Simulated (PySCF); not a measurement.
Someone meant to run CAMB3LYP/6-31G (PySCF) on CH5AlOS2, singlet, at a GFN2-xTB geometry (such geometries of metal compounds can be far from the true shape).

PySCF was given this input:
```python
from pyscf import gto, scf, dft

mol = gto.M(
    atom='''
Al    0.012897    0.070250    0.003651
O    -0.504749   -1.384342   -0.555750
C    -0.990878   -2.565706   -1.129622
H    -1.743840   -2.330402   -1.883470
H    -0.170060   -3.109132   -1.601213
H    -1.440317   -3.192329   -0.356284
S     1.020701    0.125405    1.959722
H     0.900853   -1.186090    2.099787
S    -0.273713    1.919362   -1.139597
H     0.317172    2.657401   -0.204561
''',
    basis='6-31g',
    charge=0,
    spin=0,
    verbose=3,
)

mf = dft.RKS(mol)
mf.xc = 'camb3lyp'
mf.omega = 0.6236
mf.kernel()
```

It wrote (shortened):

```
converged SCF energy = -1155.00860811193
```

Question: Diagnose this run.

Answer: Omega was given in inverse ångström, but PySCF reads inverse bohr. The run ends without an error, but with the wrong result: -1155.00861 Eh against -1155.07578 Eh for the correct input (42.15 kcal/mol). Mend: drop the line or give bohr^-1.
```diff
 mf.xc = 'camb3lyp'
-mf.omega = 0.6236
 mf.kernel()
```
